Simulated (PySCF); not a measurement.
# Size series: photoresist piece

All values: TDDFT PBE/def2-SVP, gas phase, PySCF SCF with an in-house response code, fitting set def2-universal-JFIT, grid level 1 (kernel 0), vertical, one conformer each, geometries GFN2-xTB; core orbitals frozen in the response. The lowest 6 singlets were sought, and the brightest is taken among them. The runs took 5 to 20 CPU minutes each on shared server CPUs.

Some members have dark charge-transfer states, which this functional places too low. Spin-orbit coupling is left out, which matters for the heavier atoms here. The basis has no diffuse functions, so the polarisability comes out too low.

```
repeat units                                                                                                                                                                            system    formula  HOMO-LUMO gap / eV  S1 / eV  HOMO / eV  polarisability / bohr³  f(S1)
           2                                                                                        CC[C@@H](C[C@@H](C)c1cc[c]([Sn]([CH3])([CH3])[CH3])cc1)c1cc[c]([Sn]([CH3])([CH3])[CH3])cc1  C24H38Sn2                4.65     4.68      -5.68                     346  0.008
           3                                             CC[C@H](C[C@@H](C[C@@H](C)c1cc[c]([Sn]([CH3])([CH3])[CH3])cc1)c1cc[c]([Sn]([CH3])([CH3])[CH3])cc1)c1cc[c]([Sn]([CH3])([CH3])[CH3])cc1  C35H54Sn3                4.52     4.56      -5.64                     509  0.009
           4  CC[C@@H](C[C@H](C[C@@H](C[C@H](C)c1cc[c]([Sn]([CH3])([CH3])[CH3])cc1)c1cc[c]([Sn]([CH3])([CH3])[CH3])cc1)c1cc[c]([Sn]([CH3])([CH3])[CH3])cc1)c1cc[c]([Sn]([CH3])([CH3])[CH3])cc1  C46H70Sn4                4.45     4.48      -5.58                     673  0.004
```

Hardware for the timed run behind this: 8 threads of Intel Xeon Platinum 8259CL. The host was shared with other jobs.
